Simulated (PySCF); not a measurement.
SMILES C[CH2][In]([CH2]C)[Br] (GFN2-xTB optimised geometry):

```
16

In    -0.806    -0.669     0.000
Br    -1.719    -3.020     0.007
C      1.484    -0.669     0.000
C      2.011    -2.090    -0.047
H      1.805    -0.149     0.905
H      1.805    -0.089    -0.868
H      1.676    -2.602    -0.952
H      1.665    -2.665     0.814
H      3.103    -2.094    -0.041
C     -2.489     0.889     0.000
C     -1.979     2.318     0.021
H     -3.103     0.670     0.877
H     -3.084     0.689    -0.894
H     -1.361     2.528    -0.853
H     -1.383     2.510     0.914
H     -2.816     3.020     0.017
```

Method: PBE0/def2-TZVP, def2 effective core potentials past Kr in PySCF.

### Question
What are the frontier orbital energies and the dipole moment?

### Answer
HOMO-2 -7.82 eV, HOMO-1 -7.80 eV, HOMO -6.82 eV, LUMO -1.38 eV, LUMO+1 -1.00 eV; dipole moment 3.66 D.

On the same geometry PySCF with PBE/def2-TZVP, def2 effective core potentials past Kr gives HOMO-2 -6.58 eV, HOMO-1 -6.55 eV, HOMO -5.76 eV, LUMO -2.07 eV, LUMO+1 -1.83 eV; dipole moment 3.55 D.
